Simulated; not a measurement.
Two members of one family (Series CuX(NCMe)), computed with an electronic-structure code in the gas phase. The two geometries come from different levels. Binding counts from free atoms in the multiplicity of their measured ground term, without zero-point energy. Names give formal oxidation states. A dash marks a value that wasn't run or was left out as unsound. The structures are stationary points that may keep the symmetry of their start. Remarks come from the PBE and PBE0 runs and from stability tests at other levels; not every state was tested. HOMO above LUMO (over both spins in singlets and doublets, within one spin in higher multiplets; at PBE or PBE0), or a gap under 0.15 eV within one spin, warns that the state may not be the lowest or that an electron is smeared out.

First: Cu(NCMe)Cl (singlet, charge 0, B3LYP-D4/def2-SVP geometry).

```xyz
8

Cu   -1.309   -2.336    0.466
N    -0.416   -0.744    0.150
C     0.141    0.251   -0.049
C     0.841    1.500   -0.299
H     0.424    2.298    0.334
H     0.732    1.789   -1.355
H     1.912    1.385   -0.070
Cl   -2.325   -4.143    0.823
```

```csv
level,HOMO (eV),LUMO (eV),gap (eV),vertical IE (eV),vertical triplet (eV),binding per atom (eV)
PBE-D4/def2-SVP,-4.87,-1.66,3.22,–,–,4.24
PBE-D4/def2-TZVP,-5.33,-1.91,3.42,8.66,4.73,4.16
BLYP-D4/def2-TZVP,-5.18,-1.79,3.39,–,–,4.04
r2SCAN-D4/def2-TZVP,-5.49,-1.70,3.79,8.66,4.70,4.04
PBE0-D4/def2-TZVPD,-6.71,-1.08,5.63,–,–,4.03
```

Metal–donor distances: 1 × N 1.85 Å, 1 × Cl 2.10 Å. Remarks: gap within one spin near zero at PBE or PBE0 (+1 doublet), gap within one spin near zero at PBE or PBE0 (triplet).

Second: Cu(NCMe)(SH) (singlet, charge 0, PBE-D4/def2-SVP geometry).

```xyz
9

Cu   -1.1297   -0.9169   -1.5962
N    -0.1264   -0.0797   -0.3221
C     0.5201    0.4617    0.4933
C     1.3204    1.1366    1.4966
H     1.8969    1.9622    1.0323
H     2.0359    0.4299    1.9660
H     0.6736    1.5627    2.2896
S    -2.2857   -1.8672   -3.1283
H    -2.9051   -2.6892   -2.2312
```

Problem. Estimate the same table for the second.

Solution. 
```tsv
level	HOMO (eV)	LUMO (eV)	gap (eV)	vertical IE (eV)	vertical triplet (eV)	binding per atom (eV)
PBE-D4/def2-SVP	-4.04	-1.70	2.34	–	–	4.09
PBE-D4/def2-TZVP	-4.40	-1.93	2.47	7.50	3.92	4.02
BLYP-D4/def2-TZVP	-4.23	-1.81	2.42	–	–	3.91
r2SCAN-D4/def2-TZVP	-4.56	-1.74	2.82	7.46	3.98	3.91
PBE0-D4/def2-TZVPD	-5.51	-1.13	4.37	–	–	3.89
```

Metal–donor distances: 1 × N 1.82 Å, 1 × S 2.14 Å.

Timing: 24 timed runs behind this (inputs of 8 to 9 atoms) needed 0.8 s to 2.2 min of wall time each (median 4.3 s), on 4 threads of Arm Neoverse V2. Among them: PBE-D4/def2-SVP single point (2 runs, 8 to 9 atoms), 0.8 to 0.95 s each; BLYP-D4/def2-TZVP single point (2 runs, 8 to 9 atoms), 1.7 to 2.1 s each; PBE-D4/def2-SVP relaxation (9 atoms), 7 s; PBE-D4/def2-TZVP single point (6 runs, 8 to 9 atoms), 1.6 to 20 s each; PBE0-D4/def2-TZVPD single point (4 runs, 8 to 9 atoms), 2.9 to 26 s each; r2SCAN-D4/def2-TZVP single point (6 runs, 8 to 9 atoms), 3.8 s to 2.2 min each. Launch command: `dft run in.yaml --threads 4 --pin off --events-out ev --progress --plain --max-ram 3916MiB`. This isn't a like-for-like benchmark. The hosts were shared, so the times are rough. The program was a development build.
